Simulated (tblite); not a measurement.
C4H9BGe.
Atom-mapped SMILES: `[BH2:1][GeH:2]1[CH2:3][CH:4]=[CH:5][CH2:6]1` (hydrogens: H7, H8 on B1; H9 on Ge2; H10, H11 on C3; H12 on C4; H13 on C5; H14, H15 on C6)

Computed with GFN2-xTB (tblite), gas phase: L-BFGS steps from a force-field or distance-geometry start until the largest atomic force falls under 0.01 eV/Å.

Step 66: E = -441.9609 eV
```
atom  x, y, z in Å  |  force x, y, z in eV/Å
B1      2.6633   -0.0265    0.0453   -0.007   0.001  -0.010
Ge2     0.7964   -0.1255   -0.7082   -0.026  -0.007   0.019
C3     -0.4627   -1.3958    0.1991   -0.001  -0.039   0.010
C4     -1.6080   -0.5283    0.6212    0.029   0.003   0.032
C5     -1.6021    0.7682    0.3662    0.011   0.007  -0.016
C6     -0.4472    1.3977   -0.3530   -0.025   0.031  -0.023
H7      3.3318   -0.9796    0.1005    0.010   0.005  -0.018
H8      3.0910    0.9722    0.4694   -0.015  -0.027   0.008
H9      0.7250   -0.4729   -2.1841    0.029   0.025  -0.005
H10    -0.8128   -2.1859   -0.4692    0.006   0.033   0.029
H11    -0.0219   -1.8953    1.0662   -0.022   0.048  -0.019
H12    -2.4326   -0.9909    1.1460   -0.008  -0.064  -0.005
H13    -2.4312    1.3993    0.6583    0.038   0.045   0.006
H14     0.0140    2.1690    0.2722   -0.061  -0.050  -0.018
H15    -0.8075    1.9024   -1.2520    0.043  -0.012   0.010
```

Step 67: E = -441.9616 eV
```
atom  x, y, z in Å  |  force x, y, z in eV/Å
B1      2.6635   -0.0284    0.0411   -0.001  -0.007  -0.009
Ge2     0.7957   -0.1255   -0.7091   -0.027  -0.024   0.020
C3     -0.4624   -1.3951    0.2020    0.016  -0.014   0.018
C4     -1.6106   -0.5295    0.6182    0.016   0.031   0.028
C5     -1.6054    0.7665    0.3602   -0.021   0.028   0.016
C6     -0.4458    1.3969   -0.3506   -0.039   0.069  -0.032
H7      3.3352   -0.9800    0.0897    0.004   0.009  -0.019
H8      3.0895    0.9689    0.4694   -0.010  -0.020   0.013
H9      0.7247   -0.4704   -2.1852    0.022   0.021  -0.008
H10    -0.8101   -2.1914   -0.4584    0.008   0.010   0.008
H11    -0.0203   -1.8831    1.0743   -0.012   0.026  -0.010
H12    -2.4355   -0.9934    1.1414   -0.009  -0.056  -0.013
H13    -2.4364    1.3987    0.6495    0.069   0.016  -0.008
H14     0.0144    2.1633    0.2827   -0.067  -0.065  -0.030
H15    -0.8012    1.9105   -1.2474    0.051  -0.025   0.026
```

Step 68: E = -441.9628 eV
```
atom  x, y, z in Å  |  force x, y, z in eV/Å
B1      2.6643   -0.0320    0.0344   -0.004   0.005   0.000
Ge2     0.7947   -0.1254   -0.7106   -0.024  -0.046   0.003
C3     -0.4623   -1.3929    0.2054    0.020  -0.005   0.032
C4     -1.6159   -0.5310    0.6131    0.017   0.042   0.008
C5     -1.6102    0.7643    0.3517   -0.014   0.022   0.050
C6     -0.4443    1.3959   -0.3475   -0.050   0.057  -0.022
H7      3.3413   -0.9796    0.0749    0.003  -0.004  -0.025
H8      3.0865    0.9629    0.4716   -0.005  -0.011   0.014
H9      0.7222   -0.4665   -2.1882    0.016   0.020   0.002
H10    -0.8051   -2.2005   -0.4432    0.024   0.001   0.008
H11    -0.0174   -1.8605    1.0867   -0.005  -0.013  -0.012
H12    -2.4412   -0.9996    1.1330    0.000  -0.027  -0.025
H13    -2.4382    1.3993    0.6408    0.035   0.020  -0.014
H14     0.0119    2.1543    0.2968   -0.046  -0.048  -0.019
H15    -0.7907    1.9192   -1.2410    0.034  -0.012   0.000
```

Step 69: E = -441.9635 eV
```
atom  x, y, z in Å  |  force x, y, z in eV/Å
B1      2.6668   -0.0346    0.0264    0.010  -0.017   0.001
Ge2     0.7932   -0.1260   -0.7088   -0.007  -0.043  -0.001
C3     -0.4607   -1.3910    0.2134   -0.010   0.011   0.036
C4     -1.6222   -0.5319    0.6082    0.005   0.005   0.000
C5     -1.6164    0.7630    0.3449   -0.018   0.050   0.048
C6     -0.4429    1.3958   -0.3420   -0.059   0.033  -0.007
H7      3.3494   -0.9800    0.0520   -0.015   0.016  -0.026
H8      3.0879    0.9573    0.4705   -0.002  -0.006   0.018
H9      0.7188   -0.4617   -2.1875    0.007   0.010   0.003
H10    -0.7963   -2.2092   -0.4254    0.030  -0.001   0.014
H11    -0.0157   -1.8410    1.1036    0.000  -0.031  -0.013
H12    -2.4527   -1.0060    1.1173    0.034   0.007  -0.039
H13    -2.4471    1.3993    0.6251    0.044   0.001  -0.018
H14     0.0127    2.1445    0.3127   -0.039  -0.029  -0.007
H15    -0.7793    1.9295   -1.2325    0.021  -0.007  -0.009
```

Task: Estimate the geometry and energy of step 70. (The exact step hangs on the optimiser's Hessian estimate; all steps are aligned on step 69, rigid shifts and turns removed.)

Result: E = -441.9642 eV, largest force 0.063 eV/Å
```
atom  x, y, z in Å  |  force x, y, z in eV/Å
B1      2.6680   -0.0369    0.0191    0.010  -0.013   0.004
Ge2     0.7914   -0.1272   -0.7079    0.008  -0.022  -0.005
C3     -0.4589   -1.3890    0.2214   -0.031   0.012   0.023
C4     -1.6266   -0.5322    0.6038   -0.004  -0.026  -0.006
C5     -1.6204    0.7624    0.3406   -0.017   0.048   0.023
C6     -0.4424    1.3957   -0.3372   -0.031  -0.008   0.004
H7      3.3541   -0.9797    0.0318   -0.013   0.013  -0.025
H8      3.0877    0.9521    0.4711    0.000  -0.006   0.018
H9      0.7154   -0.4570   -2.1880   -0.002  -0.001   0.007
H10    -0.7878   -2.2167   -0.4088    0.033   0.001   0.020
H11    -0.0143   -1.8246    1.1185    0.007  -0.040  -0.008
H12    -2.4615   -1.0119    1.1015    0.044   0.031  -0.033
H13    -2.4526    1.3999    0.6107    0.018   0.001  -0.005
H14     0.0131    2.1353    0.3259   -0.021   0.003   0.013
H15    -0.7695    1.9378   -1.2247   -0.001   0.007  -0.030
```

The energy changes by -0.0007 eV. The first-order estimate −F·Δx gives -0.0010 eV and the mean of the old and new forces, exact on a quadratic surface, -0.0007 eV. The step makes an angle of 83° with the force vector and moves no atom by more than 0.022 Å.

The cost below is that of the whole relaxation. The run took 0.97 s wall on one thread of an Arm Neoverse V1, shared host.
